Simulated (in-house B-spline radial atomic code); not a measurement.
## No: [Rn] 5f14 7s2

All numbers are computed (Dirac-Kohn-Sham BLYP, spherical fractional occupations; Fermi nucleus of rms radius 5.89892 fm) with a B-spline radial code for spherical atoms, not measured.

Screening seen three ways: the hydrogenic charge with the same mean radius, Z_r = [3n² - l(l+1)]/(2<r>), the one with the same energy, Z_e = n√(-2ε), and Slater's rules. Values are occupation-weighted means over j. An effective charge above Z reflects the relativistic contraction of the inner shells.

```
shell  electrons   ε (eV)  <r> (bohr)     Z_r     Z_e  Slater
   1s          2  -149480     0.01162  129.06  104.82  101.70
   2s          2   -29078     0.04784  125.41   92.46   97.85
   2p          6   -23868     0.04584  109.08   83.77   97.85
   3s          2  -7568.5      0.1253  107.71   70.76   90.75
   3p          6  -6128.3      0.1308   95.59   63.67   90.75
   3d         10  -4786.7      0.1216   86.36   56.27   80.85
   4s          2  -2034.7        0.27   88.88   48.92   74.25
   4p          6  -1558.1      0.2929   78.53   42.81   74.25
   4d         10  -1064.3      0.3058   68.66   35.38   62.85
   4f         14   -615.1      0.2951   60.99   26.90   51.45
   5s          2  -469.08      0.5462   68.66   29.36   44.35
   5p          6  -312.76      0.6162   59.24   23.97   44.35
   5d         10  -145.56      0.7175   48.08   16.35   30.85
   6s          2  -63.035        1.21   44.64   12.91   12.35
   6p          6  -27.443       1.556   34.07    8.52   12.35
   5f         14  -5.3932       1.069   29.47    3.15   19.45
   7s          2  -4.0688       3.757   19.56    3.83    2.85
```

The least bound orbital is 7s1/2 at -4.069 eV, and it is also the most diffuse (<r> = 3.757 bohr).

Spin-orbit splittings of the orbital energies (j = l + 1/2 above j = l - 1/2 when positive): 2p 6487 eV, 3p 1535 eV, 3d 290.1 eV, 4p 420.3 eV, 4d 73.7 eV, 4f 20.72 eV, 5p 110.8 eV, 5d 16.25 eV, 6p 16.44 eV, 5f 2.33 eV.

For the 1s electron the small component carries 16.3 % of the norm, the zero-frequency Breit interaction raises the level by 739.7 eV, self-energy by 541.8 eV, and vacuum polarisation lowers it by 159.5 eV.

The run behind this took 4.8 s (wall time) on one thread (processor not recorded).
